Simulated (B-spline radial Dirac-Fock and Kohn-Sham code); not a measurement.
# Run log: Bh⁶⁺

ΔSCF core binding energies without Breit or QED terms, calculated with a B-spline atomic structure program.

Input (task.json):

```json
{"items": [{"Z": 107, "q": 6, "cfg": [[1, 0, 2], [2, 0, 2], [2, 1, 6], [3, 0, 2], [3, 1, 6], [3, 2, 10], [4, 0, 2], [4, 1, 6], [4, 2, 10], [4, 3, 14], [5, 0, 2], [5, 1, 6], [5, 2, 10], [5, 3, 14], [6, 0, 2], [6, 1, 6], [6, 2, 1]], "A": 270, "rrms": 5.9733, "do": "settings", "holes": ["K", "L3", "M5"],
  "settings": [{"rel": "dirac", "method": "hf", "nuc": "fermi", "radius_factor": 1.0, "rmax": 45.0, "h": 0.3, "order": 5, "points": 10, "c_factor": 1.0, "maxit": 60, "damp": 0.5, "ndamp": 3, "tol": 1e-08}]}]}
```

Command: `python xray2_run.py task.json out`

Ground-state iterations:

```
iter   energy (Ha)        error
   1   -41741.07083693  7.03e+00
   2   -41757.17427546  7.33e-01
   3   -41762.60418490  1.76e-01
   4   -41762.86393667  7.80e-02
   5   -41762.89352438  1.98e-02
   6   -41762.89588371  4.58e-03
   7   -41762.89604268  1.48e-03
   8   -41762.89607259  1.75e-04
   9   -41762.89607293  5.62e-06
  10   -41762.89607293  5.37e-07
```

The ground state converged in 10 iterations, with total energy -41762.89607 Ha, virial ratio 1.73568 and highest orbital energy -71.91 eV. ΔSCF binding energies: K (1s) 170190.9 eV, L3 (2p3/2) 24629.3 eV, M5 (3d5/2) 5528.6 eV.
